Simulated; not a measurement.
A nudged elastic band was laid between two geometries of BClFH3O (7 atoms, charge 0, multiplicity 1).

All numbers below come from an electronic-structure code, RKS BLYP-D4/def2-SVP.

| Quantity | Value |
| --- | --- |
| movable images | 5 |
| climbing image | yes |
| spring | 5.0 eV/Å² |
| optimiser | quadratic models (default) |
| start path | through a guess of the saddle point |
| force threshold | 0.05 eV/Å |
| iteration limit | 60 |
| end points | relaxed |

Image 0:

```xyz
7
Properties=species:S:1:pos:R:3
B 0.047 0.060 0.226
H 0.403 0.829 1.089
Cl 1.201 -0.130 -1.219
F -1.279 0.029 -0.106
O 0.237 -1.528 0.963
H 0.794 -1.988 0.289
H -0.657 -1.933 0.888
```

Image 6:

```xyz
7
Properties=species:S:1:pos:R:3
B 0.131 -0.712 -0.617
H -0.109 0.501 2.266
Cl 1.356 0.418 -1.215
F -1.165 -0.385 -0.732
O 0.519 -1.883 -0.055
H -0.243 -2.428 0.223
H 0.255 -0.173 2.262
```

What changes between the two ends?

Bonds broken: B1–H2, O5–H7. Bonds formed: H2–H7. BClFH3O becomes BClFHO + H2.

Give the energies along the band, and the barrier.

The run converged. The highest image is number 4 of 0 to 6, 1.06 eV above the first end and 1.90 eV above the last; the last end lies 0.85 eV below the first. Neighbouring images differ by up to 1.7 eV, so the band resolves the path poorly. A vibrational analysis at the climbing image gives one clearly imaginary mode, 1329i cm⁻¹: a first-order saddle point. The orbitals stay closed-shell, which can raise the energy where a bond breaks towards radicals; this wasn't checked here.

```json
{"image": "0", "path coordinate (Å)": "0.00", "energy (eV)": "0.00", "B1–H2 (Å)": "1.21", "O5–H7 (Å)": "0.98", "H2–H7 (Å)": "2.97"}
{"image": "1", "path coordinate (Å)": "0.76", "energy (eV)": "0.04", "B1–H2 (Å)": "1.21", "O5–H7 (Å)": "0.98", "H2–H7 (Å)": "2.70"}
{"image": "2", "path coordinate (Å)": "1.52", "energy (eV)": "0.09", "B1–H2 (Å)": "1.22", "O5–H7 (Å)": "0.98", "H2–H7 (Å)": "2.40"}
{"image": "3", "path coordinate (Å)": "2.29", "energy (eV)": "0.17", "B1–H2 (Å)": "1.23", "O5–H7 (Å)": "0.98", "H2–H7 (Å)": "1.96"}
{"image": "4", "path coordinate (Å)": "3.05", "energy (eV)": "1.06", "B1–H2 (Å)": "1.40", "O5–H7 (Å)": "1.27", "H2–H7 (Å)": "1.06"}
{"image": "5", "path coordinate (Å)": "4.01", "energy (eV)": "-0.65", "B1–H2 (Å)": "2.29", "O5–H7 (Å)": "2.18", "H2–H7 (Å)": "0.77"}
{"image": "6", "path coordinate (Å)": "4.97", "energy (eV)": "-0.85", "B1–H2 (Å)": "3.14", "O5–H7 (Å)": "2.89", "H2–H7 (Å)": "0.77"}
```

What is the geometry of the highest image?


```xyz
7
Properties=species:S:1:pos:R:3:forces:R:3
B 0.071 -0.296 -0.009 0.02 0.01 -0.03
H 0.080 0.220 1.289 0.00 -0.01 0.00
Cl 1.359 0.529 -0.958 -0.01 0.00 0.00
F -1.201 -0.273 -0.483 0.00 -0.01 0.01
O 0.479 -1.727 0.487 -0.02 0.02 0.01
H -0.325 -2.292 0.451 0.00 0.00 -0.01
H 0.282 -0.823 1.353 0.00 -0.01 0.02
```

Time of the run: 3 min on 1 thread of Arm Neoverse V1 (shared host), peak memory 0.15 GiB.
